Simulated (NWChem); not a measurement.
```json
[
 {"": "A", "SMILES": "[OH][Sn]([OH])([OH])[SH]", "formula": "SnH4SO3", "geometry optimised at": "PBE0/def2-SVP"},
 {"": "B", "SMILES": "[OH2]->[AuH]", "formula": "AuH3O", "geometry optimised at": "PBE-D3(BJ)/def2-SVP"},
 {"": "C", "SMILES": "Br[Te]Br", "formula": "TeBr2", "geometry optimised at": "PBE0/def2-SVP"},
 {"": "D", "SMILES": "[Cl][In]([SH])[SH]", "formula": "InH2S2Cl", "geometry optimised at": "PBE0/def2-SVP"}
]
```

Problem. Rank by dipole moment, lowest first, as NWChem gives it at PBE/def2-SVP; def2 core potentials past Kr. Flexible species stand in one conformer each, which need not be the lowest.

Solution. A (0.85 D), C (1.49 D), D (2.96 D), B (4.77 D)
